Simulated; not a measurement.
**Nudged elastic band run: BrH6OPSi**

Input:

```yaml
crystal:
  periodic: [false, false, false]
  atoms:
    - { symbol: Si, position_ang: [-1.256728, -0.755642, 1.080774] }
    - { symbol: Br, position_ang: [-0.410302, -2.107225, -0.489507] }
    - { symbol: H, position_ang: [-2.193384, -1.612861, 1.861216] }
    - { symbol: H, position_ang: [-1.935104, 0.379461, 0.419557] }
    - { symbol: O, position_ang: [-0.061388, -0.124595, 2.033302] }
    - { symbol: H, position_ang: [2.031493, 0.671396, -1.03691] }
    - { symbol: P, position_ang: [0.855092, 1.28333, -1.565671] }
    - { symbol: H, position_ang: [0.454094, -0.740808, 2.56286] }
    - { symbol: H, position_ang: [1.567617, 2.421423, -2.057675] }
    - { symbol: H, position_ang: [0.948509, 0.585521, -2.808045] }
basis:
  gaussian: { orbitals: def2-SVP }
hamiltonian:
  xc: pbe0
neb:
  order_check: false
  images: 7
  f_tol: 0.05
  max_iterations: 60
  final_atoms:
    - { symbol: Si, position_ang: [-1.03489693, 0.26651901, 0.47256868] }
    - { symbol: Br, position_ang: [2.21471088, -2.22274321, 0.31726027] }
    - { symbol: H, position_ang: [-1.93299224, -0.84302151, 0.02541578] }
    - { symbol: H, position_ang: [-1.84225244, 1.46979764, 0.80550223] }
    - { symbol: O, position_ang: [-0.14902927, -0.098652, 1.82327918] }
    - { symbol: H, position_ang: [1.80395445, -1.21629786, -0.64057042] }
    - { symbol: P, position_ang: [0.37954502, 0.61553483, -1.27713794] }
    - { symbol: H, position_ang: [0.48823452, -0.82215713, 1.74158495] }
    - { symbol: H, position_ang: [0.69058151, 1.97850223, -1.0059355] }
    - { symbol: H, position_ang: [-0.61795649, 0.87251799, -2.26206623] }
  initial_path:
    images:
      - { positions_ang: [[-1.256728, -0.755642, 1.080774], [-0.410302, -2.107225, -0.489507], [-2.193384, -1.612861, 1.861216], [-1.935104, 0.379461, 0.419557], [-0.061388, -0.124595, 2.033302], [2.031493, 0.671396, -1.03691], [0.855092, 1.28333, -1.565671], [0.454094, -0.740808, 2.56286], [1.567617, 2.421423, -2.057675], [0.948509, 0.585521, -2.808045]] }
      - { positions_ang: [[-1.16446091, -0.59927157, 0.97031251], [-0.07448858, -2.08367859, -0.37657348], [-2.08980186, -1.50056765, 1.43005383], [-1.86628259, 0.562151, 0.50577214], [-0.10754712, -0.12395303, 2.05265154], [1.96625235, 0.37720204, -1.03737251], [0.80228335, 1.190809, -1.45167061], [0.44466524, -0.74309621, 2.52176103], [1.38608371, 2.36583505, -1.95126925], [0.70319541, 0.55456996, -2.66376419]] }
      - { positions_ang: [[-1.07219381, -0.44290114, 0.85985101], [0.26132484, -2.06013218, -0.26363997], [-1.98621971, -1.3882743, 0.99889167], [-1.79746118, 0.744841, 0.59198727], [-0.15370623, -0.12331106, 2.07200108], [1.90101169, 0.08300809, -1.03783503], [0.7494747, 1.098288, -1.33767023], [0.43523648, -0.74538442, 2.48066206], [1.20455042, 2.3102471, -1.84486349], [0.45788181, 0.52361893, -2.51948338]] }
      - { positions_ang: [[-0.97992672, -0.28653071, 0.74938952], [0.59713827, -2.03658576, -0.15070645], [-1.88263757, -1.27598096, 0.5677295], [-1.72863978, 0.927531, 0.67820241], [-0.19986535, -0.12266909, 2.09135062], [1.83577104, -0.21118587, -1.03829754], [0.69666605, 1.00576699, -1.22366984], [0.42580771, -0.74767263, 2.43956308], [1.02301713, 2.25465915, -1.73845774], [0.21256822, 0.49266789, -2.37520256]] }
      - { positions_ang: [[-0.88765963, -0.13016028, 0.63892802], [0.93295169, -2.01303935, -0.03777294], [-1.77905542, -1.16368761, 0.13656734], [-1.65981837, 1.110221, 0.76441755], [-0.24602446, -0.12202712, 2.11070016], [1.77053038, -0.50537983, -1.03876005], [0.64385739, 0.91324599, -1.10966945], [0.41637895, -0.74996084, 2.39846411], [0.84148384, 2.19907119, -1.63205198], [-0.03274537, 0.46171686, -2.23092175]] }
      - { positions_ang: [[-0.92446896, -0.03099046, 0.59733819], [1.25339149, -2.06546532, 0.05098536], [-1.81753963, -1.08352108, 0.10877945], [-1.70542689, 1.20011516, 0.77468872], [-0.22177566, -0.11618334, 2.03884491], [1.7788864, -0.68310934, -0.93921265], [0.5777793, 0.8388182, -1.15153657], [0.43434284, -0.76800991, 2.23424432], [0.80375826, 2.14392895, -1.47552286], [-0.17904815, 0.56441714, -2.23870787]] }
      - { positions_ang: [[-0.96127828, 0.06817936, 0.55574835], [1.57383128, -2.11789128, 0.13974366], [-1.85602383, -1.00335456, 0.08099156], [-1.7510354, 1.29000932, 0.78495989], [-0.19752687, -0.11033956, 1.96698967], [1.78724242, -0.86083884, -0.83966524], [0.51170121, 0.76439041, -1.1934037], [0.45230673, -0.78605898, 2.07002453], [0.76603267, 2.08878671, -1.31899374], [-0.32535093, 0.66711743, -2.24649399]] }
      - { positions_ang: [[-0.99808761, 0.16734918, 0.51415852], [1.89427108, -2.17031724, 0.22850197], [-1.89450804, -0.92318803, 0.05320367], [-1.79664392, 1.37990348, 0.79523106], [-0.17327807, -0.10449578, 1.89513442], [1.79559843, -1.03856835, -0.74011783], [0.44562311, 0.68996262, -1.23527082], [0.47027063, -0.80410805, 1.90580474], [0.72830709, 2.03364447, -1.16246462], [-0.47165371, 0.76981771, -2.25428011]] }
      - { positions_ang: [[-1.03489693, 0.26651901, 0.47256868], [2.21471088, -2.22274321, 0.31726027], [-1.93299224, -0.84302151, 0.02541578], [-1.84225244, 1.46979764, 0.80550223], [-0.14902927, -0.098652, 1.82327918], [1.80395445, -1.21629786, -0.64057042], [0.37954502, 0.61553483, -1.27713794], [0.48823452, -0.82215713, 1.74158495], [0.69058151, 1.97850223, -1.0059355], [-0.61795649, 0.87251799, -2.26206623]] }
```

Command:

```bash
$ dft run input.yaml --threads 2 --pin off --max-ram 3072MiB --backend cpu --events-out ev --progress --plain --runs-dir out
```

Output, in part (warnings, iteration lines, the closing report on the highest movable image, with atoms numbered from 0):

```
NEB end point (image 0): max|allowed force component| = 2.100e-2 eV/Å (the criterion of neb.relax_end_points is 1.000e-2)
NEB end point (image 8): max|allowed force component| = 1.547e-2 eV/Å (the criterion of neb.relax_end_points is 1.000e-2)
NEB iter   1: max|band force component| = 3.121e0 eV/Å  barrier→ = 2.4707 eV  barrier← = 1.8548 eV  Δτ_max = 0.2000 Å  (220 SCF iters)
NEB iter   2: max|band force component| = 1.797e0 eV/Å  barrier→ = 1.7750 eV  barrier← = 1.1591 eV  Δτ_max = 0.2000 Å  (190 SCF iters)
NEB iter   3: max|band force component| = 3.444e0 eV/Å  barrier→ = 1.6689 eV  barrier← = 1.0530 eV  Δτ_max = 0.0994 Å  (187 SCF iters)
NEB iter   4: max|band force component| = 1.036e0 eV/Å  barrier→ = 1.4184 eV  barrier← = 0.8025 eV  Δτ_max = 0.2000 Å  (178 SCF iters)
NEB iter   5: max|band force component| = 8.284e-1 eV/Å  barrier→ = 1.3956 eV  barrier← = 0.7797 eV  Δτ_max = 0.1980 Å  (185 SCF iters)
NEB iter   6: max|band force component| = 8.529e-1 eV/Å  barrier→ = 1.2619 eV  barrier← = 0.6460 eV  Δτ_max = 0.1997 Å  (180 SCF iters)
NEB iter   7: max|band force component| = 7.699e-1 eV/Å  barrier→ = 1.0847 eV  barrier← = 0.4687 eV  Δτ_max = 0.1999 Å  (175 SCF iters)
NEB iter   8: max|band force component| = 5.303e-1 eV/Å  barrier→ = 1.0096 eV  barrier← = 0.3937 eV  Δτ_max = 0.2000 Å  (181 SCF iters)
NEB iter   9: max|band force component| = 7.419e-1 eV/Å  barrier→ = 1.0629 eV  barrier← = 0.4470 eV  Δτ_max = 0.1000 Å  (179 SCF iters)
NEB iter  10: max|band force component| = 6.214e-1 eV/Å  barrier→ = 1.0744 eV  barrier← = 0.4585 eV  CI = image 6  Δτ_max = 0.1998 Å  (167 SCF iters)
NEB iter  11: max|band force component| = 4.542e-1 eV/Å  barrier→ = 1.0074 eV  barrier← = 0.3914 eV  CI = image 6  Δτ_max = 0.1998 Å  (177 SCF iters)
NEB iter  12: max|band force component| = 6.280e-1 eV/Å  barrier→ = 1.0535 eV  barrier← = 0.4376 eV  CI = image 6  Δτ_max = 0.1012 Å  (177 SCF iters)
NEB iter  13: max|band force component| = 8.426e-1 eV/Å  barrier→ = 1.0887 eV  barrier← = 0.4728 eV  CI = image 6  Δτ_max = 0.1017 Å  (170 SCF iters)
NEB iter  14: max|band force component| = 5.541e-1 eV/Å  barrier→ = 1.1354 eV  barrier← = 0.5195 eV  CI = image 6  Δτ_max = 0.1017 Å  (170 SCF iters)
NEB iter  15: max|band force component| = 4.890e-1 eV/Å  barrier→ = 1.1555 eV  barrier← = 0.5395 eV  CI = image 6  Δτ_max = 0.1007 Å  (170 SCF iters)
NEB iter  16: max|band force component| = 3.028e-1 eV/Å  barrier→ = 1.1656 eV  barrier← = 0.5497 eV  CI = image 6  Δτ_max = 0.1014 Å  (170 SCF iters)
NEB iter  17: max|band force component| = 2.328e-1 eV/Å  barrier→ = 1.1480 eV  barrier← = 0.5320 eV  CI = image 6  Δτ_max = 0.0998 Å  (171 SCF iters)
NEB iter  18: max|band force component| = 3.062e-1 eV/Å  barrier→ = 1.1430 eV  barrier← = 0.5271 eV  CI = image 6  Δτ_max = 0.0504 Å  (169 SCF iters)
NEB iter  19: max|band force component| = 2.877e-1 eV/Å  barrier→ = 1.1421 eV  barrier← = 0.5261 eV  CI = image 6  Δτ_max = 0.0499 Å  (166 SCF iters)
NEB iter  20: max|band force component| = 2.557e-1 eV/Å  barrier→ = 1.1415 eV  barrier← = 0.5255 eV  CI = image 6  Δτ_max = 0.0500 Å  (163 SCF iters)
NEB iter  21: max|band force component| = 1.322e-1 eV/Å  barrier→ = 1.1408 eV  barrier← = 0.5249 eV  CI = image 6  Δτ_max = 0.0499 Å  (166 SCF iters)
NEB iter  22: max|band force component| = 9.169e-2 eV/Å  barrier→ = 1.1406 eV  barrier← = 0.5247 eV  CI = image 6  Δτ_max = 0.0499 Å  (164 SCF iters)
NEB iter  23: max|band force component| = 1.195e-1 eV/Å  barrier→ = 1.1406 eV  barrier← = 0.5247 eV  CI = image 6  Δτ_max = 0.0250 Å  (162 SCF iters)
NEB iter  24: max|band force component| = 7.942e-2 eV/Å  barrier→ = 1.1406 eV  barrier← = 0.5247 eV  CI = image 6  Δτ_max = 0.0250 Å  (154 SCF iters)
NEB iter  25: max|band force component| = 5.806e-2 eV/Å  barrier→ = 1.1406 eV  barrier← = 0.5247 eV  CI = image 6  Δτ_max = 0.0250 Å  (156 SCF iters)
NEB iter  26: max|band force component| = 4.933e-2 eV/Å  barrier→ = 1.1406 eV  barrier← = 0.5246 eV  CI = image 6  Δτ_max = 0.0000 Å  (330 SCF iters)
Total energy: -89325.43219963 eV, -3282.6490863838 hartree
Atom 0 at    -0.985391     0.151668     0.654817 Å, force     0.002077     0.003219     0.002529 eV/Å
Atom 1 at     1.380840    -2.152234     0.000118 Å, force     0.000419    -0.000620     0.000150 eV/Å
Atom 2 at    -1.876375    -0.887328     0.080927 Å, force    -0.000492    -0.001392    -0.000496 eV/Å
Atom 3 at    -1.713342     1.423098     0.905351 Å, force    -0.000190    -0.000410    -0.000221 eV/Å
Atom 4 at    -0.088885    -0.196240     1.977776 Å, force    -0.006643     0.005607     0.002195 eV/Å
Atom 5 at     1.645205    -0.199379    -0.709465 Å, force    -0.001965     0.000703    -0.000112 eV/Å
Atom 6 at     0.490644     0.652937    -1.058229 Å, force     0.001423    -0.002077    -0.001416 eV/Å
Atom 7 at     0.504947    -0.959196     1.784138 Å, force     0.005240    -0.006048    -0.002972 eV/Å
Atom 8 at     0.609875     2.042148    -1.351756 Å, force    -0.000559     0.000373    -0.000057 eV/Å
Atom 9 at     0.032381     0.124526    -2.283776 Å, force     0.000690     0.000646     0.000400 eV/Å
Dipole moment:    -0.484446     1.101214    -0.608362 e Å
```

The run converged. A vibrational analysis at the climbing image gives one clearly imaginary mode, 495i cm⁻¹: a first-order saddle point. The orbitals stay closed-shell, which can raise the energy where a bond breaks towards radicals; this wasn't checked here.

Final band (atoms are numbered from 1 in the order of the input):

```json
{"image": "0", "path coordinate (Å)": "0.00", "energy (eV)": "0.00", "Si1–Br2 (Å)": "2.24", "H6–P7 (Å)": "1.43", "Si1–P7 (Å)": "3.95"}
{"image": "1", "path coordinate (Å)": "1.57", "energy (eV)": "0.01", "Si1–Br2 (Å)": "2.24", "H6–P7 (Å)": "1.43", "Si1–P7 (Å)": "4.25"}
{"image": "2", "path coordinate (Å)": "3.15", "energy (eV)": "0.00", "Si1–Br2 (Å)": "2.24", "H6–P7 (Å)": "1.43", "Si1–P7 (Å)": "4.26"}
{"image": "3", "path coordinate (Å)": "4.72", "energy (eV)": "0.01", "Si1–Br2 (Å)": "2.24", "H6–P7 (Å)": "1.43", "Si1–P7 (Å)": "3.80"}
{"image": "4", "path coordinate (Å)": "6.29", "energy (eV)": "0.46", "Si1–Br2 (Å)": "2.30", "H6–P7 (Å)": "1.43", "Si1–P7 (Å)": "3.05"}
{"image": "5", "path coordinate (Å)": "7.87", "energy (eV)": "0.88", "Si1–Br2 (Å)": "2.70", "H6–P7 (Å)": "1.41", "Si1–P7 (Å)": "2.36"}
{"image": "6", "path coordinate (Å)": "9.44", "energy (eV)": "1.14", "Si1–Br2 (Å)": "3.37", "H6–P7 (Å)": "1.48", "Si1–P7 (Å)": "2.32"}
{"image": "7", "path coordinate (Å)": "10.46", "energy (eV)": "0.69", "Si1–Br2 (Å)": "3.81", "H6–P7 (Å)": "2.15", "Si1–P7 (Å)": "2.29"}
{"image": "8", "path coordinate (Å)": "11.48", "energy (eV)": "0.62", "Si1–Br2 (Å)": "4.10", "H6–P7 (Å)": "2.41", "Si1–P7 (Å)": "2.28"}
```

The run took 7.4 min on 2 threads of Arm Neoverse V2, with other jobs on the host, peak memory 0.29 GiB.
